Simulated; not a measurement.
Results of a calculation; reference values are marked as such.
Dispersion coefficients C6 (hartree bohr^6) between ground-configuration atoms and ions, from the Casimir-Polder integral (3/pi) of alpha_A(iw) alpha_B(iw). Level of theory: scalar-relativistic Kohn-Sham, PBE, spin-polarised, spherical densities, finite nucleus; open shells are filled with parallel spins first (spin-orbit coupling, left out, can overturn this in heavy ions); Fermi nuclear charge, rms radius of each element as measured or else 0.836 A^(1/3) + 0.57 fm (a radial shooting solver on a logarithmic mesh with Libxc functionals). Response by self-consistent Sternheimer equations with the Hartree and adiabatic LDA kernel, the relativistic mass of each level held fixed and spin-orbit coupling left out. For heavy and open-shell atoms this level of theory can miss by tens of per cent.

C6       Sg    Fm+      V     Cf   Fe2+
Sg    819.1
Fm+   580.4  414.2
V     834.2  596.9  912.5
Cf     1192  855.9   1301   1862
Fe2+  87.34  62.15  77.82  113.5  11.99

Static polarisabilities (bohr^3): Sg ([Rn] 5f14 6d4 7s2) 63.28, Fm+ ([Rn] 5f12 7s1) 48.16, V ([Ar] 3d3 4s2) 86.00, Cf ([Rn] 5f10 7s2) 127.1, Fe2+ ([Ar] 3d6) 4.128. The combination rule 2 Ca Cb / ((alpha_b/alpha_a) Ca + (alpha_a/alpha_b) Cb) gives 74.53 for Fe2+-V, against 77.82 from the integral.

Timing: 5 timed runs behind this took 0.53 to 4.6 s of wall time each (median 2 s), on one thread (processor not recorded).
